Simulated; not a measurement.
Question: The table gives one normalised radial function P(r) = r R(r) (large component) of At3+ in [Xe] 4f14 5d9.75 6s2 6p2 6d0.25 (r in bohr). All-electron calculation, Dirac Kohn-Sham, exchange-only PBE, spin-unpolarised, spherical densities, point nucleus; open shells fill j = l - 1/2 first. Program: a radial shooting solver on a logarithmic mesh with Libxc functionals.

| r | P |
|---|---|
| 0.0005901 | 0.0000 |
| 0.0009461 | 0.0000 |
| 0.001517 | 0.0001 |
| 0.002451 | 0.0003 |
| 0.00393 | 0.0009 |
| 0.0063 | 0.0027 |
| 0.0101 | 0.0083 |
| 0.01632 | 0.0258 |
| 0.02617 | 0.0730 |
| 0.04195 | 0.1788 |
| 0.06726 | 0.3369 |
| 0.1087 | 0.3738 |
| 0.1743 | -0.0225 |
| 0.2794 | -0.5554 |
| 0.4479 | -0.1615 |
| 0.7238 | 0.8806 |
| 1.16 | 0.9923 |
| 1.86 | 0.3899 |
| 2.983 | 0.0523 |
| 4.82 | 0.0014 |
| 7.728 | 0.0000 |
| 12.39 | 0.0000 |

Which n and l does it have? It may be an empty orbital.

Answer: n = 5, l = 2: the number of nodes gives n - l - 1 = 2, the rise at small r points to l (for j = l - 1/2 the large component starts as r^gamma with gamma = sqrt(l^2 - (Z/c)^2) = 1.90 and the r^(l+1) term takes over further out; the orbital of l - 1 with the same j starts with the same power, but with a larger coefficient, and does not steepen), and the extent must fit the shell. The curve is that of 5d3/2; the two j differ most near the nucleus, where j = l - 1/2 has the larger amplitude, and in heavy atoms j = l - 1/2 is also the more compact. 5d3/2: eigenvalue -71.299 eV, 2 radial nodes at r = 0.171, 0.483 bohr, <r> = 1.09 bohr, 90 % of the charge inside 1.62 bohr.

Time and hardware: the calculation behind this took 0.18 s of wall time on one thread (processor not recorded).
